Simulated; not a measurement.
Total energies of InEt2(OiPr) (C7H17InO) from the program at PBE0-D4/def2-TZVP, gas phase (1 Eh = 27.2114 eV = 2625.5 kJ/mol). The reference geometry is relaxed at PBE0-D4/def2-SVP.

```xyz
26

In   -0.192   -0.364    1.234
C    -0.611    1.003    2.857
C    -0.224    2.438    2.523
H    -0.116    0.642    3.773
H    -1.696    0.915    3.040
H    -0.550    3.138    3.312
H     0.866    2.554    2.418
H    -0.668    2.769    1.573
C     0.215   -2.451    0.789
C     1.670   -2.716    0.413
H    -0.459   -2.721   -0.041
H    -0.088   -3.057    1.658
H     1.835   -3.778    0.161
H     1.985   -2.127   -0.464
H     2.364   -2.473    1.233
O    -0.168    0.788   -0.438
C    -0.110    0.311   -1.748
C     0.502    1.388   -2.633
C    -1.497   -0.093   -2.237
H     0.542   -0.591   -1.822
H    -0.124    2.294   -2.602
H     0.593    1.058   -3.680
H     1.502    1.658   -2.261
H    -1.910   -0.900   -1.608
H    -2.181    0.768   -2.173
H    -1.481   -0.452   -3.278
```

```csv
state,geometry,energy (Eh)
charge 0 singlet,reference,-542.06225
charge 1 doublet,reference,-541.75582
charge -1 doublet,reference,-542.05136
free In atom (doublet),–,-190.11398
free C atom (triplet),–,-37.80537
free H atom (doublet),–,-0.50104
free O atom (triplet),–,-75.01860
```

In the def2 sets In takes a core potential; there is no spin–orbit coupling.

(1) Work out the vertical ionisation energy to the doublet.

(2) Work out the vertical electron affinity, to the doublet.

(3) Give the fundamental gap IE − EA, the Mulliken electronegativity (IE + EA)/2 and the hardness (IE − EA)/2.

(4) What is the binding energy per atom against free atoms?

(1) E(charge 1 doublet) − E(charge 0 singlet) = -541.75582 − (-542.06225) = 0.30643 Eh = 8.34 eV. For comparison, −ε of the highest occupied level is 6.74 eV at this level, 1.60 eV less.

(2) E(charge 0 singlet) − E(charge -1 doublet) = -542.06225 − (-542.05136) = -0.01089 Eh = -0.30 eV; negative, so the extra electron isn't bound. The basis lacks diffuse functions, which makes affinities too small.

(3) From the values in Eh: IE − EA = 0.30643 − (-0.01089) = 0.31732 Eh = 8.63 eV; (IE + EA)/2 = 4.02 eV; (IE − EA)/2 = 4.32 eV. The HOMO–LUMO gap of the same run is 5.83 eV, 2.80 eV smaller than the fundamental gap.

(4) Atoms: 1 × (-190.11398) + 7 × (-37.80537) + 17 × (-0.50104) + 1 × (-75.01860) = -538.28785 Eh. Binding: -538.28785 − (-542.06225) = 3.77440 Eh = 102.71 eV, or 3.95 eV for each of 26 atoms (no zero-point energy, no counterpoise term).

At PBE0-D4/def2-TZVP the highest occupied level of the charge -1 doublet lies above zero (up to 1.63 eV). By energy differences it is unbound by 0.30 eV (vertical, to the charge 0 singlet, at PBE0-D4/def2-TZVP) and held by the finite basis.

Time and hardware: 3 timed runs behind this (PBE0-D4/def2-TZVP single point; inputs of 26 atoms) needed 16 s to 3.7 min of wall time each, on 4 threads of Arm Neoverse V1. Launch command: `dft run in.yaml --threads 4 --pin off --events-out ev --progress --plain --max-ram 6963MiB`. The hosts were shared, so the times are rough. The program was a development build.
